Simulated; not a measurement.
Ionisation ladder of thallium, from Tl to Tl21+. Each ion is in the ground configuration listed by NIST, and IE = E(next ion) - E(this ion). Method: scalar-relativistic Kohn-Sham, PBE, spin-unpolarised, spherical densities, point nucleus; computed with a radial shooting solver on a logarithmic mesh with Libxc functionals.

| species | configuration | E (hartree) | IE, Delta-SCF (eV) | IE, NIST (eV) | kind | error (eV) |
|---|---|---|---|---|---|---|
| Tl | [Hg] 6p1 | -20245.9458 | 5.167 | 6.108 | exp. | -0.941 |
| Tl+ | [Hg] | -20245.7559 | 20.780 | 20.428 | exp. | +0.352 |
| Tl2+ | [Xe] 4f14 5d10 6s1 | -20244.9923 | 30.141 | 29.852 | exp. | +0.289 |
| Tl3+ | [Xe] 4f14 5d10 | -20243.8846 | 51.789 | 51.14 | exp. | +0.649 |
| Tl4+ | [Xe] 4f14 5d9 | -20241.9814 | 67.376 | 62.6 | exp. | +4.776 |
| Tl5+ | [Xe] 4f14 5d8 | -20239.5054 | 83.809 | 80 | theory | +3.809 |
| Tl6+ | [Xe] 4f14 5d7 | -20236.4255 | 101.00 | 98 | theory | +3.1 |
| Tl7+ | [Xe] 4f14 5d6 | -20232.7137 | 118.88 | 116 | theory | +2.9 |
| Tl8+ | [Xe] 4f14 5d5 | -20228.3448 | 137.40 | 135 | theory | +2.4 |
| Tl9+ | [Xe] 4f14 5d4 | -20223.2955 | 156.50 | 158 | theory | -1.5 |
| Tl10+ | [Xe] 4f14 5d3 | -20217.5441 | 176.16 | 177 | theory | -0.8 |
| Tl11+ | [Xe] 4f14 5d2 | -20211.0704 | 196.33 | 198 | theory | -1.7 |
| Tl12+ | [Xe] 4f14 5d1 | -20203.8556 | 216.98 | 218 | semi-emp. | -1.3 |
| Tl13+ | [Xe] 4f14 | -20195.8818 | 313.42 | 307 | semi-emp. | +6.5 |
| Tl14+ | [Kr] 4d10 4f14 5s2 5p5 | -20184.3638 | 337.84 | 340 | theory | -2.2 |
| Tl15+ | [Kr] 4d10 4f14 5s2 5p4 | -20171.9485 | 362.59 | 366 | theory | -3.4 |
| Tl16+ | [Kr] 4d10 4f14 5s2 5p3 | -20158.6236 | 387.66 | 392 | theory | -4.3 |
| Tl17+ | [Kr] 4d10 4f14 5s2 5p2 | -20144.3775 | 413.02 | 439 | theory | -26.0 |
| Tl18+ | [Kr] 4d10 4f14 5s2 5p1 | -20129.1992 | 438.68 | 467 | theory | -28.3 |
| Tl19+ | [Kr] 4d10 4f14 5s2 | -20113.0778 | 557.25 | 520 | theory | +37.2 |
| Tl20+ | [Kr] 4d10 4f13 5s2 | -20092.5993 | 566.29 | 570 | theory | -3.7 |
| Tl21+ | [Kr] 4d10 4f13 5s1 | -20071.7886 | 595.21 | 600 | theory | -4.8 |

Reference values: NIST Atomic Spectra Database (exp. = measured, semi-emp. = semi-empirical, theory = theoretical value adopted there). Errors are taken from the NIST values before rounding. The ionisation energy per charge of the ion left behind rises most, in proportion, at Tl+ ([Hg]), from 5.167 to 10.390 eV. Against the entries that are not theoretical the mean signed error is -0.3 % and the largest -15.4 %. Spin polarisation and multiplet splitting are left out, so open shells lie too high by an amount that depends on their filling. Spin-orbit splitting is averaged out at the scalar-relativistic level.

Beside tabulated values, note that spin-unpolarised runs miss the spin-polarisation part of the exchange energy of open shells, and scalar-relativistic runs lack spin-orbit coupling.

Time and hardware: 23 timed runs behind this took 0.14 to 3.5 s of wall time each (median 0.16 s), on one thread (processor not recorded).
